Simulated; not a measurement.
Yb II, configuration [Xe] 4f14 6s1 (the NIST ground configuration).

Calculated with a radial shooting solver on a logarithmic mesh with Libxc functionals: scalar-relativistic Kohn-Sham, PBEsol, spin-polarised, spherical densities, finite nucleus; open shells are filled with parallel spins first (spin-orbit coupling, left out, can overturn this in heavy ions); Fermi nuclear charge, rms radius 5.3108 fm.

Energy parts (hartree):
| part | energy |
|---|---|
| total | -14053.5435 |
| kinetic | 15309.8590 |
| electron-nucleus | -34578.7438 |
| Hartree | 5503.5841 |
| exchange-correlation | -288.2427 |

Orbitals (lengths in bohr, moments of r in powers of bohr; r(90%) holds 90 % of the orbital's charge):
[
 {"orbital": "1s up", "occ.": "1", "eigenvalue (hartree)": "-2249.432", "r(90%)": "0.0357", "<r>": "0.01967"},
 {"orbital": "1s down", "occ.": "1", "eigenvalue (hartree)": "-2249.432", "r(90%)": "0.0357", "<r>": "0.01967"},
 {"orbital": "2s up", "occ.": "1", "eigenvalue (hartree)": "-381.3464", "r(90%)": "0.129", "<r>": "0.08336"},
 {"orbital": "2s down", "occ.": "1", "eigenvalue (hartree)": "-381.3462", "r(90%)": "0.129", "<r>": "0.08336"},
 {"orbital": "2p up", "occ.": "3", "eigenvalue (hartree)": "-336.2275", "r(90%)": "0.121", "<r>": "0.07416"},
 {"orbital": "2p down", "occ.": "3", "eigenvalue (hartree)": "-336.2273", "r(90%)": "0.121", "<r>": "0.07416"},
 {"orbital": "3s up", "occ.": "1", "eigenvalue (hartree)": "-86.13587", "r(90%)": "0.318", "<r>": "0.2168"},
 {"orbital": "3s down", "occ.": "1", "eigenvalue (hartree)": "-86.13606", "r(90%)": "0.318", "<r>": "0.2168"},
 {"orbital": "3p up", "occ.": "3", "eigenvalue (hartree)": "-72.53015", "r(90%)": "0.323", "<r>": "0.2163"},
 {"orbital": "3p down", "occ.": "3", "eigenvalue (hartree)": "-72.53035", "r(90%)": "0.323", "<r>": "0.2163"},
 {"orbital": "3d up", "occ.": "5", "eigenvalue (hartree)": "-55.93958", "r(90%)": "0.305", "<r>": "0.1961"},
 {"orbital": "3d down", "occ.": "5", "eigenvalue (hartree)": "-55.93968", "r(90%)": "0.305", "<r>": "0.1961"},
 {"orbital": "4s up", "occ.": "1", "eigenvalue (hartree)": "-17.13076", "r(90%)": "0.701", "<r>": "0.4881"},
 {"orbital": "4s down", "occ.": "1", "eigenvalue (hartree)": "-17.13117", "r(90%)": "0.701", "<r>": "0.4881"},
 {"orbital": "4p up", "occ.": "3", "eigenvalue (hartree)": "-12.66334", "r(90%)": "0.755", "<r>": "0.5184"},
 {"orbital": "4p down", "occ.": "3", "eigenvalue (hartree)": "-12.66366", "r(90%)": "0.755", "<r>": "0.5184"},
 {"orbital": "4d up", "occ.": "5", "eigenvalue (hartree)": "-6.77973", "r(90%)": "0.843", "<r>": "0.5603"},
 {"orbital": "4d down", "occ.": "5", "eigenvalue (hartree)": "-6.77989", "r(90%)": "0.843", "<r>": "0.5602"},
 {"orbital": "4f up", "occ.": "7", "eigenvalue (hartree)": "-0.35924", "r(90%)": "1.39", "<r>": "0.7890"},
 {"orbital": "4f down", "occ.": "7", "eigenvalue (hartree)": "-0.35811", "r(90%)": "1.38", "<r>": "0.7828"},
 {"orbital": "5s up", "occ.": "1", "eigenvalue (hartree)": "-2.26968", "r(90%)": "1.75", "<r>": "1.209"},
 {"orbital": "5s down", "occ.": "1", "eigenvalue (hartree)": "-2.26759", "r(90%)": "1.75", "<r>": "1.207"},
 {"orbital": "5p up", "occ.": "3", "eigenvalue (hartree)": "-1.26033", "r(90%)": "2.15", "<r>": "1.450"},
 {"orbital": "5p down", "occ.": "3", "eigenvalue (hartree)": "-1.25535", "r(90%)": "2.13", "<r>": "1.444"},
 {"orbital": "6s up", "occ.": "1", "eigenvalue (hartree)": "-0.35526", "r(90%)": "5.10", "<r>": "3.507"},
 {"orbital": "6s down", "occ.": "0", "eigenvalue (hartree)": "-0.31813", "r(90%)": "5.06", "<r>": "3.477"}
]

The highest occupied level is 6s up at -9.667 eV. The electron density at the nucleus is 1.084e+06 e/bohr^3 (large components only).

The run behind this took 0.43 s of wall time on one thread (processor not recorded).
